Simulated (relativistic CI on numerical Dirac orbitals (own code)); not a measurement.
**What each ingredient does to the levels of At33+**

Base calculation: Dirac-Coulomb-Breit CI, KLI orbitals optimised for each configuration, a model potential for QED, unscaled Slater integrals.

CI space (outside the closed core [Ar] 3d10 4p6 4d10): 4s2 4f6, 4s2 4f5 5s, 4s2 4f5 5p, 4s 4f7, 4s2 4f5 6s. Levels of other configurations are missing.

Variants: (1) valence Slater integrals scaled by 0.9; (2) configuration mixing switched off. Shifts of the energy above 4s2 4f6 5D_0, in cm⁻¹, for the lowest level and the first level of each name with at least 55 % of one term (blank where a level changes its place among those of its configuration and J or its character, or is not in the variant):

```tsv
Level	Base	Δ(1)	Δ(2)
4s2 4f6 5D_0	0.0	0.0	0.0
4s2 4f6 7F_2	60363.2	+3689.5	-45.6
4s2 4f6 7F_3	77608.1	+3287.4	-49.4
4s2 4f6 7F_4	89926.1	+2626.5	-47.8
4s2 4f6 7F_0	94540.1	+2413.7	-30.6
4s2 4f6 3O_11	225371.7	-5312.7	-66.4
4s2 4f6 3O_12	229651.1	-5788.6	-72.9
```

At this charge energies of transitions that change n are usually good to better than 1 %, and those within a shell (Δn = 0) to a few per cent. Terms inside the open d or f shell come out 10 to 20 % too wide with unscaled integrals.

Ionisation energy from the two ground configurations alone: base 1308.31 eV; valence Slater integrals scaled by 0.9 1308.03 eV. The NIST ASD value (theoretical) is 1320 eV.

LS names give the leading component of a level, which can be under half, so a name can repeat, a term be missing and a line seem to break the LS rules.

Timing: 3 timed runs behind this needed 1.1 s of wall time each, on one thread (processor not recorded).
